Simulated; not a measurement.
Fe II, configuration [Ar] 3d6 4s1.

Method: Dirac Kohn-Sham, PBE, spin-unpolarised, spherical densities, point nucleus; open shells are shared between the two j in proportion to 2j + 1; computed with a radial shooting solver on a logarithmic mesh with Libxc functionals.

Energy parts (eV):
part                      energy
total                 -34617.094
kinetic                35098.720
electron-nucleus      -82641.566
Hartree                14433.126
exchange-correlation   -1507.374

Orbitals (lengths in bohr, moments of r in powers of bohr; r(90%) holds 90 % of the orbital's charge):
orbital	occ.	eigenvalue (eV)	r(90%)	small-component weight
1s1/2	2	-7006.001	0.104	8.75e-03
2s1/2	2	-827.8897	0.414	1.61e-03
2p1/2	2	-714.9998	0.383	1.59e-03
2p3/2	4	-702.5174	0.387	1.57e-03
3s1/2	2	-102.5217	1.22	3.48e-04
3p1/2	2	-69.5994	1.31	3.08e-04
3p3/2	4	-68.0603	1.33	3.03e-04
3d3/2	2.4	-16.0485	1.94	1.92e-04
3d5/2	3.6	-15.8942	1.95	1.90e-04
4s1/2	1	-12.3278	4.06	3.83e-05

The highest occupied level is 4s1/2 at -12.328 eV. For comparison, the ionisation energy in NIST's Atomic Spectra Database is 16.199 eV (measured). In exact Kohn-Sham theory the highest level is minus the ionisation energy, but local and semilocal functionals leave it too shallow, through self-interaction and a potential that decays too fast; potentials with the right tail come closer.

Beside tabulated values, note that spin-unpolarised runs miss the spin-polarisation part of the exchange energy of open shells.

The calculation behind this took 0.1 s of wall time on one thread (processor not recorded).
